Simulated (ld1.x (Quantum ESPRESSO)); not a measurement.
## Pseudopotential generation for Po (Z = 84): RRKJ, PBEsol, fully relativistic.

ld1.x (Quantum ESPRESSO) 7.5 was run on this input:

```
&input
   title='Po', zed=84., rel=2, dft='PBESOL', iswitch=3,
   config='[Xe] 4f14 5d10 5f-2 6s1.75 6p4.25', rel_dist='average',
   nld=7, rlderiv=1.15, eminld=-15.0, emaxld=5.0, deld=0.04
 /
 &inputp
   pseudotype=2, tm=.false., lloc=1,
   nlcc=.true., new_core_ps=.true., rcore=0.25,
   file_pseudopw='Po.UPF', file_wfcaegen='ae.wfc', file_wfcncgen='nc.wfc', file_beta='beta', file_chi='chi'
 /
4
5S  1  0   2.00   0.00  0.90  0.90  0.0
5D  3  2  10.00   0.00  0.50  0.50  0.0
5F  4  3  -2.00   0.25  1.05  1.05  0.0
5P  2  1   6.00   0.00  0.95  0.95  0.0
 &test
   configts(1)='5s2 5p6 5d10 6s1.75 6p4.25'
 /
```

Command:

```bash
ld1.x < Po.in > Po.out
```

Output (shortened: banner, matrices, multipoles, cross overlaps and the repeated all-electron block are left out):

```
[... start of the log left out ...]
     s(6P/6P) =  1.000000  <r> =   2.5236  <r2> =    7.3168  r(max) =   2.0786
     s(6P/6P) =  1.000000  <r> =   2.9219  <r2> =    9.8575  r(max) =   2.3850

     ------------------------ End of All-electron run ------------------------

     --------------------- Generating NC pseudopotential ---------------------

      Generating local pot.: lloc=1, j= 0.50, matching radius rcloc =   0.9500

      Generating local pot.: lloc=1, j= 1.50, matching radius rcloc =   0.9500

      Computing core charge for nlcc:

       r > 0.25 : true rho core
      Core charge pseudized with two Bessel functions
      Integrated core pseudo-charge :  52.21

     Fully relativistic calculation: |psi|^2

     Wfc 5S LC norm =  0.99920829 SC norm =  0.00078462 missing  0.00000709

     Wfc 5D LC norm =  0.99959738 SC norm =  0.00040206 missing  0.00000056

     Wfc 5D LC norm =  0.99962207 SC norm =  0.00033640 missing  0.00004154
     Message from routine compute phi:
     negative determinant

      ld=  -1.363494 f2ae -5.571785 faenor  0.657551
           0        1284        1283   98.907315164541899

 %%%%%%%%%%%%%%%%%%%%%%%%%%%%%%%%%%%%%%%%%%%%%%%%%%%%%%%%%%%%%%%%%%%%%%%%%%%%%%
     Error in routine compute_chi (1):
     n is too large
 %%%%%%%%%%%%%%%%%%%%%%%%%%%%%%%%%%%%%%%%%%%%%%%%%%%%%%%%%%%%%%%%%%%%%%%%%%%%%%

     stopping ...
```

The run stopped because the Bessel-function wave could not be built (negative determinant in compute_phi), and the routine for χ then failed on it.

The run took about 0.17 s on one core of a shared server CPU.
